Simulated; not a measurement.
Species: SnH3S, charge 0, doublet. SnH3S (SMILES [S][SnH3], doublet).
B3LYP-D3(BJ)/def2-TZVP minimum from the program:
```
Sn
H 1 1.7096
H 1 1.7096 2 110.68
H 1 1.7098 2 111.01 3 123.75
S 1 2.4182 2 109.60 3 -120.99
```
Charge 0, spin multiplicity 2.

Total energies in def2-TZVPP, 13 correlated electrons, 14 frozen orbitals. Open shells are spin-unrestricted; no spin-orbit coupling. Correlated methods leave the cores frozen (noble-gas shells, and filled d and f shells in the p block). Past Kr the def2 sets carry scalar-relativistic core potentials. Spin-orbit terms, left out, reach several kcal/mol for Br and I, and more for heavier atoms.

```csv
method,program,energy (Eh),minus CCSDT(Q) (mEh)
HF,unnamed code,-612.62100,310.45
MP2,unnamed code,-612.87597,55.48
CCSD,unnamed code,-612.91887,12.58
CCSD(T),unnamed code,-612.92955,1.90
CCSDT(Q),unnamed code,-612.93145,0.00
```

Rough core times of the program's runs on a shared machine: CCSD(T) 3 min, CCSDT(Q) 80 min.
